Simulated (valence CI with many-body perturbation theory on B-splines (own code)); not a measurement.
## Mt⁷⁸⁺: electric-dipole lines

Computed by valence CI with perturbative core correlation (CI+MBPT): three valence electrons over a frozen Dirac-Fock core [Ar] 3d10, radial functions for each j: 11 s, 11 p, 10 d, 8 f, 5 g, 2 h, with the one-electron correlation potential Σ1, the two-electron term Σ2, the three-electron term Σ3, Breit, model QED; selected CI, second order for the rest, scaled by the run's own slope (own B-spline code, finite nucleus).

No measured spectrum was set against this ion. As an estimate, large intervals hold to a few tenths of a per cent, small ones and those within an open d or f shell to about a per cent.

Lines 151 to 200 of 545 in falling wavelength, among levels below 224.75 Ry, chosen from the strongest by gf and those to the six lowest levels. Wavelengths and rates use the calculated energies. Electric multipoles are in the length gauge with retardation, E1 and E2 with the static RPA response of the core. Weak lines are less certain than strong ones. Lines between different terms over intervals too small for the method are left out, as are lines whose strength nearly cancels. Where a level lies close to another of its J and parity, the split of strength between their lines is uncertain. The highest levels of a list are the least certain.

Levels are named by their leading jj configuration (3d3/2^4 stands for four electrons in 3d with j = 3/2), which in mixed levels can hold well under half, so a name can repeat and another be missing. Letters in brackets count levels of one name in rising energy.

```tsv
λ vac (nm)	Upper	Lower	A (s⁻¹)	S (a.u.) with core polarisation	S without
2.880	(4s 4p1/2 4d5/2) J=5/2 [a]	(4s 4p1/2 4p3/2) J=5/2	5.70e+10	4.03e-03	4.19e-03
2.879	(4p1/2 4p3/2 4d5/2) J=5/2 [a]	(4p1/2 4p3/2^2) J=5/2	9.61e+11	6.80e-02	7.06e-02
2.878	(4p1/2 4p3/2 4d5/2) J=3/2 [a]	(4p1/2 4p3/2^2) J=3/2	1.02e+12	4.81e-02	4.99e-02
2.875	(4p1/2 4d5/2^2) J=5/2	(4p1/2 4p3/2 4d5/2) J=7/2 [b]	4.19e+11	2.95e-02	3.07e-02
2.873	(4s 4d5/2 4f5/2) J=5/2 [b]	(4s 4p3/2 4f5/2) J=5/2 [b]	4.48e+11	3.15e-02	3.27e-02
2.869	(4p1/2 4d3/2 4d5/2) J=5/2	(4p1/2 4p3/2 4d3/2) J=3/2 [a]	3.66e+11	2.56e-02	2.66e-02
2.867	(4s 4d5/2 4f7/2) J=9/2	(4s 4p3/2 4f7/2) J=7/2 [a]	7.14e+11	8.31e-02	8.63e-02
2.866	(4s 4d5/2 4f7/2) J=9/2	(4s 4p3/2 4f7/2) J=9/2 [a]	1.01e+12	1.17e-01	1.22e-01
2.864	(4s 4d3/2 4d5/2) J=1/2	(4s 4p3/2 4d3/2) J=1/2 [b]	1.49e+12	3.45e-02	3.59e-02
2.863	(4p1/2 4d3/2 4d5/2) J=7/2	(4p1/2 4p3/2 4d3/2) J=5/2 [a]	4.54e+11	4.21e-02	4.37e-02
2.861	(4s 4p1/2 4d5/2) J=3/2	(4s 4p1/2 4p3/2) J=1/2	1.46e+12	6.73e-02	6.99e-02
2.860	(4s 4d5/2 4f7/2) J=13/2	(4s 4p3/2 4f7/2) J=11/2	1.78e+12	2.88e-01	2.99e-01
2.857	(4s 4p1/2 4d5/2) J=5/2 [b]	(4s 4p1/2 4p3/2) J=3/2 [b]	1.44e+12	9.97e-02	1.04e-01
2.852	(4s 4d3/2 4f5/2) J=5/2 [a]	(4s 4d3/2^2) J=5/2	3.12e+11	2.14e-02	2.23e-02
2.851	(4s 4d5/2 4f5/2) J=1/2 [b]	(4s 4p3/2 4f5/2) J=3/2 [b]	2.11e+12	4.83e-02	5.02e-02
2.849	(4s 4d3/2 4d5/2) J=5/2 [a]	(4s 4p3/2 4d3/2) J=5/2 [a]	6.31e+11	4.32e-02	4.49e-02
2.848	(4s 4d5/2 4f5/2) J=3/2 [b]	(4s 4p3/2 4f5/2) J=5/2 [b]	7.18e+11	3.27e-02	3.40e-02
2.848	(4s 4d5/2 4f5/2) J=9/2 [a]	(4s 4p3/2 4f5/2) J=7/2 [a]	2.12e+12	2.41e-01	2.51e-01
2.846	(4s 4d5/2^2) J=3/2	(4s 4p3/2 4d5/2) J=1/2	1.13e+12	5.13e-02	5.34e-02
2.841	(4p1/2 4d3/2 4d5/2) J=5/2	(4p1/2 4p3/2 4d3/2) J=5/2 [a]	8.16e+11	5.55e-02	5.76e-02
2.841	(4s 4d5/2 4f7/2) J=7/2	(4s 4p3/2 4f7/2) J=5/2 [a]	8.37e+11	7.58e-02	7.88e-02
2.841	(4s 4d5/2^2) J=9/2	(4s 4p3/2 4d5/2) J=7/2 [a]	2.10e+12	2.37e-01	2.46e-01
2.841	(4s 4p1/2 4d5/2) J=3/2	(4s 4p1/2 4p3/2) J=3/2 [b]	4.23e+11	1.92e-02	1.99e-02
2.840	(4s 4p1/2 4f5/2) J=5/2 [b]	(4s 4p1/2 4d3/2) J=3/2 [b]	9.03e+11	6.12e-02	6.36e-02
2.839	(4p1/2 4d3/2 4d5/2) J=3/2 [a]	(4p1/2 4p3/2 4d3/2) J=1/2 [a]	3.96e+11	1.79e-02	1.86e-02
2.839	(4s 4d3/2 4d5/2) J=3/2 [b]	(4s 4p3/2 4d3/2) J=3/2 [b]	1.25e+12	5.64e-02	5.87e-02
2.837	(4s 4d5/2^2) J=1/2	(4s 4p3/2 4d5/2) J=3/2 [b]	2.30e+12	5.18e-02	5.39e-02
2.835	(4s 4d5/2 4f5/2) J=7/2 [a]	(4s 4p3/2 4f5/2) J=5/2 [a]	1.96e+12	1.77e-01	1.83e-01
2.835	(4p1/2 4d3/2 4d5/2) J=3/2 [a]	(4p1/2 4p3/2 4d3/2) J=3/2 [a]	1.05e+12	4.74e-02	4.92e-02
2.833	(4s 4d5/2 4f5/2) J=9/2 [a]	(4s 4d3/2 4d5/2) J=7/2 [b]	2.61e+11	2.93e-02	3.04e-02
2.832	(4p1/2 4p3/2 4f5/2) J=3/2 [b]	(4p1/2 4p3/2 4d3/2) J=3/2 [b]	9.90e+11	4.44e-02	4.61e-02
2.826	(4p1/2^2 4d5/2) J=5/2	(4p1/2^2 4p3/2) J=3/2	1.60e+12	1.07e-01	1.11e-01
2.825	(4p1/2 4d5/2^2) J=1/2	(4p1/2 4p3/2 4d5/2) J=1/2	1.03e+12	2.30e-02	2.39e-02
2.824	(4p1/2 4p3/2 4d5/2) J=3/2 [b]	(4p1/2 4p3/2^2) J=1/2	1.62e+12	7.22e-02	7.50e-02
2.823	(4s 4d5/2 4f5/2) J=3/2 [b]	(4s 4d3/2 4d5/2) J=1/2	3.87e+11	1.72e-02	1.79e-02
2.823	(4p1/2 4d5/2^2) J=1/2	(4p1/2 4p3/2 4d5/2) J=3/2 [b]	2.55e+12	5.67e-02	5.89e-02
2.823	(4s 4p3/2 4d5/2) J=5/2 [a]	(4s 4p3/2^2) J=5/2	1.41e+12	9.40e-02	9.77e-02
2.823	(4p1/2 4p3/2 4d5/2) J=1/2	(4p1/2 4p3/2^2) J=1/2	2.00e+12	4.43e-02	4.61e-02
2.817	(4p1/2 4d3/2 4d5/2) J=1/2	(4p1/2 4p3/2 4d3/2) J=1/2 [a]	1.55e+12	3.42e-02	3.55e-02
2.815	(4s 4p3/2 4d5/2) J=1/2	(4s 4p3/2^2) J=1/2	2.13e+12	4.68e-02	4.87e-02
2.815	(4s 4d5/2 4f5/2) J=5/2 [a]	(4s 4p3/2 4f5/2) J=3/2 [a]	1.21e+12	8.01e-02	8.33e-02
2.812	(4s 4d5/2 4f5/2) J=5/2 [b]	(4s 4d3/2 4d5/2) J=3/2 [b]	4.15e+11	2.73e-02	2.84e-02
2.809	(4p1/2 4d3/2 4d5/2) J=3/2 [b]	(4p1/2 4p3/2 4d3/2) J=1/2 [b]	1.68e+12	7.35e-02	7.63e-02
2.805	(4p1/2 4p3/2 4f5/2) J=1/2	(4p1/2 4p3/2 4d3/2) J=1/2 [b]	9.66e+11	2.11e-02	2.19e-02
2.804	(4s 4p1/2 4f5/2) J=3/2	(4s 4p1/2 4d3/2) J=1/2	1.00e+12	4.37e-02	4.54e-02
2.802	(4s 4d5/2^2) J=5/2	(4s 4p3/2 4d5/2) J=3/2 [a]	5.46e+11	3.56e-02	3.69e-02
2.802	(4p1/2 4p3/2 4f5/2) J=5/2 [c]	(4p1/2 4p3/2 4d3/2) J=3/2 [b]	2.09e+12	1.36e-01	1.41e-01
2.800	(4s 4d5/2 4f5/2) J=7/2 [b]	(4s 4d3/2 4d5/2) J=5/2 [b]	2.92e+11	2.53e-02	2.63e-02
2.798	(4s 4p1/2 4d5/2) J=7/2	(4s 4p1/2 4p3/2) J=5/2	1.66e+12	1.43e-01	1.49e-01
2.797	(4s 4d5/2 4f5/2) J=3/2 [a]	(4s 4p3/2 4f5/2) J=1/2	6.60e+11	2.85e-02	2.96e-02
```

Run time: the run behind this took 2.1 min of wall time on one thread of Intel Xeon Platinum 8259CL (Skylake/Cascade Lake). The host was shared, so the time is rough.
